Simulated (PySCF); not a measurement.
Isomers C11H10:

A. `CC1=C2C(=CC=CC=C2)C=C1`
B. `C=C(C#CC)c1ccccc1`
C. benzocycloheptatriene (C1=C2CC=CC=CC2=CC=C1)

Spectrum 1. 13C{1H} NMR (computed): δ 140.8 (CH), 140.1 (C), 140.0 (C), 135.6 (CH), 134.9 (CH), 134.9 (CH), 133.0 (CH), 132.0 (CH), 131.6 (CH), 130.4 (CH), 39.1 (CH2).

Spectrum 2. 13C{1H} NMR (computed): δ 145.0 (CH), 144.9 (C), 144.8 (CH), 144.2 (CH), 141.0 (CH), 140.6 (C), 130.7 (C), 126.7 (CH), 125.5 (CH), 121.2 (CH), 15.6 (CH3).

Spectrum 3. 13C{1H} NMR (computed): δ 145.0 (C), 139.9 (C), 133.7 (CH), 133.6 (CH), 132.6 (CH), 127.9 (CH2), 97.6 (C), 86.9 (C), 5.8 (CH3).

PySCF 2.14 calculation with coordinates at the GFN2-xTB level and GIAO PBE0/pcSseg-1 shieldings; no solvent, one computed conformer, relativity neglected, equivalent nuclei averaged.

References, each an isolated molecule treated in the same way: 13C (σref 186.93) against TMS. Shifts are as computed. Against solution values, carbons near 30 ppm lie about +3 ppm off and those near 130 ppm about +5 ppm. Of 1211 compounds with measured shifts, 218 miss one by over three times the rms of a fit or turn the order of signals round; such compounds aren't used in these exercises.

Question: Match each spectrum to its structure.

Answer: 1–C, 2–A, 3–B.

- Spectrum 1 (C): 11 13C signals; δC 140.8 is an alkene CH; δC 135.6 is an alkene CH.
- Spectrum 2 (A): 11 13C signals; δC 126.7 is an aromatic CH; δC 15.6 is a methyl carbon on an aromatic ring.
- Spectrum 3 (B): 9 13C signals; δC 139.9 is a fully substituted alkene carbon; δC 133.7 is an aromatic CH.

Time and hardware: 3 timed runs behind this (PBE0/pcSseg-1 NMR shielding; inputs of 21 atoms) took 36 to 51 s of wall time each, on one thread of Intel Xeon 6975P-C (where recorded). Some hosts were shared with other jobs, which can slow a run.
